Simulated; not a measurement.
All-electron atom: the thorium ion Th27+ in [Kr] 4d10 4f14 5s2 5p1. Calculated with a radial shooting solver on a logarithmic mesh with Libxc functionals: Dirac Kohn-Sham, LB94 model potential, spin-unpolarised, spherical densities, finite nucleus; open shells fill j = l - 1/2 first; Fermi nuclear charge, rms radius 5.7848 fm.

Normalised radial functions P(r) = r R(r) (large component), r in bohr:

```
   r/bohr * 4d3/2, o 5p1/2, + 5p3/2 (the largest magnitude, 1.85, reaches the edge; | marks zero, & curves that meet)
 0.002064                             &o
 0.002688                             &o
   0.0035                             &o
 0.004557                             *+o
 0.005934                             *+o
 0.007726                             * +o
 0.009981                             * + o
    0.013                             |* + o
  0.01692                             |*   +o
  0.02204                             | *   +o
  0.02869                             |   *  &
  0.03736                             |    o+*
  0.04865                             | o +     *
  0.06284                          o  +             *
  0.08183                     o  +    |               *
   0.1066                    &        |              *
   0.1387                     +  o    |       *
   0.1807                        *    +    o
   0.2352          *                  |         +  o
   0.3063  *                          |          o +
   0.3957    *                      o |   +
   0.5152            o*   +           |
   0.6709       o+             *      |
   0.8736            + o            * |
    1.138                     + o     *
    1.481                           +o*
    1.929                             &
```

4d3/2: eigenvalue -1384.9 eV, 1 radial node at r = 0.165 bohr, <r> = 0.359 bohr, 90 % of the charge inside 0.531 bohr. 5p1/2: eigenvalue -862.81 eV, 3 radial nodes at r = 0.0543, 0.161, 0.383 bohr, <r> = 0.657 bohr, 90 % of the charge inside 0.922 bohr. 5p3/2 (empty): eigenvalue -799.22 eV, 3 radial nodes at r = 0.0639, 0.180, 0.422 bohr, <r> = 0.709 bohr, 90 % of the charge inside 0.992 bohr.

The run behind this took 0.15 s (wall time) on one thread (processor not recorded).
